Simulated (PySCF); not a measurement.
**Relaxation of singlet PNI₂**

All numbers come from PySCF, PBE0, basis P def2-SVP, N def2-SVP, I def2-SVP with ECP28 (scalar-relativistic core potentials, no spin–orbit coupling, density fitting). A (50,194) grid was used.

A hand-made T-shaped (ligand arrangement 1) start, of Cs symmetry, held to at least that symmetry:

Coordinates in bohr (charge 0 multiplicity 1):
```
P    -1.8138    0.0000   -2.0318
N    -4.8733    0.0000   -1.9250
I    -1.8138    0.0000    2.5791
I     2.7943    0.0000   -1.8708
```

Q: What forces act on the atoms at the start (eV/Å)?

A: 
```json
{"atom": "P1", "Fx": "-5.42", "Fy": "0.00", "Fz": "1.76"}
{"atom": "N2", "Fx": "3.85", "Fy": "0.00", "Fz": "-1.66"}
{"atom": "I3", "Fx": "-0.39", "Fy": "0.00", "Fz": "1.23"}
{"atom": "I4", "Fx": "1.96", "Fy": "0.00", "Fz": "-1.33"}
```

Q: What does it relax to?

A: It ends at C2v with P–I 2.449 Å (×2), P–N 1.503 Å; I–P–I 104.4°, I–P–N 127.8° (×2) (after a last refinement on a finer grid). The frequency run here used a shortcut that can spoil soft modes, so no verdict on minimum or saddle point is given. Other isomers or separated fragments may lie lower.

Q: How much energy is released, and in how many steps?

A: 188.2 kJ/mol in 11 steps.

The relaxation took about 120 core-seconds on a shared host.
